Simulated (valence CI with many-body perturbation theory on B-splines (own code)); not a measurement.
**Hyperfine factors and g values of Cm⁹⁰⁺**

Calculated by relativistic CI+MBPT: four valence electrons over a frozen Dirac-Fock core [He], radial functions for each j: 11 s, 11 p, 10 d, 8 f, 5 g, 2 h, with the one-electron correlation potential Σ1, the two-electron term Σ2, the three-electron term Σ3, Breit, model QED; selected CI, second order for the rest, scaled by the run's own slope (own B-spline code, finite nucleus).

No measured spectrum was set against this ion. As an estimate, large intervals hold to a few tenths of a per cent, small ones and those within an open d or f shell to about a per cent. Among the levels kept, up to 990 cm⁻¹ of a level comes from second order outside the variational space, and about a tenth of that is noise between levels of different J, which matters for small intervals.

A/g_I is the dipole constant over the nuclear g factor μ/I (μ in nuclear magnetons, uniformly magnetised nucleus), B/Q the quadrupole constant per barn. Both hold the static response of the core; the bare values leave it out. Large factors of s and p1/2 electrons are usually good to 5 to 10 %; those of open d and f shells near neutrality can be off by tens of per cent, and small factors of p3/2, d and f electrons come from cancelling terms and can be off by a factor of two or in sign, in half-filled shells by more. B is blank for J = 1/2, where it vanishes, and for nearly pure S terms. Energies count from the lowest level. Levels with J = 0 are left out.

Levels are named by their leading jj configuration (3d3/2^4 stands for four electrons in 3d with j = 3/2), which in mixed levels can hold well under half, so a name can repeat and another be missing. Letters in brackets count levels of one name in rising energy.

```tsv
Level	E (eV)	g	A/g_I (MHz)	A/g_I bare	B/Q (MHz/b)	B/Q bare
(2s^2 2p1/2 2p3/2) J=1	4934	1.446	-5520000	-5450000	2090000	2090000
(2s^2 2p1/2 2p3/2) J=2	4950	1.099	9500000	9510000	4070000	4070000
(2s 2p1/2^2 2p3/2) J=2	5410	1.443	2.39e+07	2.38e+07	4100000	4110000
(2s 2p1/2^2 2p3/2) J=1	5538	1.103	-2.00e+07	-1.98e+07	2220000	2220000
(2s^2 2p3/2^2) J=2	9943	1.268	2010000	2050000	106000	106000
(2s 2p1/2 2p3/2^2) J=2 [a]	10311	1.523	1.61e+07	1.60e+07	324000	324000
(2s 2p1/2 2p3/2^2) J=3	10357	1.261	2.17e+07	2.16e+07	-8140	-8190
(2s 2p1/2 2p3/2^2) J=1 [a]	10497	1.283	-2.61e+07	-2.58e+07	-813000	-814000
(2s 2p1/2 2p3/2^2) J=2 [b]	10500	1.014	-2290000	-2150000	-231000	-231000
(2s 2p1/2 2p3/2^2) J=1 [b]	10508	1.244	5.96e+07	5.92e+07	544000	544000
(2p1/2^2 2p3/2^2) J=2	11003	1.274	1890000	1980000	103000	103000
(2s 2p3/2^3) J=2	15409	1.420	2.42e+07	2.40e+07	-4230000	-4230000
(2s 2p3/2^3) J=1	15536	1.119	-2.02e+07	-1.99e+07	-1950000	-1960000
(2p1/2 2p3/2^3) J=1	15976	1.446	-5680000	-5540000	-2080000	-2090000
(2p1/2 2p3/2^3) J=2	15991	1.094	9500000	9530000	-4270000	-4280000
(2s^2 2p1/2 3s) J=1	19794	1.269	2.93e+07	2.91e+07	-21300	-21400
(2s^2 2p1/2 3p1/2) J=1	19924	0.600	2.11e+07	2.10e+07	-4810	-4810
(2s 2p1/2^2 3s) J=1	20237	1.952	5.82e+07	5.77e+07	4780	4780
(2s 2p1/2^2 3p1/2) J=1	20385	1.284	5.01e+07	4.96e+07	-8190	-8200
(2s^2 2p1/2 3p3/2) J=2	21417	1.123	8510000	8510000	1330000	1330000
(2s^2 2p1/2 3p3/2) J=1	21419	1.490	-7250000	-7220000	670000	671000
(2s^2 2p1/2 3d3/2) J=2	21506	0.722	8340000	8320000	261000	262000
(2s^2 2p1/2 3d3/2) J=1	21535	0.822	-7610000	-7590000	125000	126000
(2s 2p1/2^2 3p3/2) J=2	21850	1.369	9000000	8910000	790000	791000
(2s^2 2p1/2 3d5/2) J=3	21867	1.075	5480000	5470000	248000	250000
(2s 2p1/2^2 3p3/2) J=1	21875	1.147	-2.18e+07	-2.16e+07	675000	676000
(2s^2 2p1/2 3d5/2) J=2	21880	1.371	8880000	8790000	748000	750000
(2s 2p1/2^2 3d3/2) J=1	21956	0.479	-2.22e+07	-2.20e+07	123000	123000
(2s 2p1/2^2 3d3/2) J=2	21961	1.069	2.28e+07	2.26e+07	241000	242000
(2s 2p1/2^2 3d5/2) J=3	22305	1.303	1.52e+07	1.50e+07	242000	244000
(2s 2p1/2^2 3d5/2) J=2	22327	1.042	-1.49e+07	-1.47e+07	196000	197000
```

The run behind this took 2.2 min on one thread of Intel Xeon Platinum 8259CL (Skylake/Cascade Lake). The host was shared with other jobs, which can slow a run.
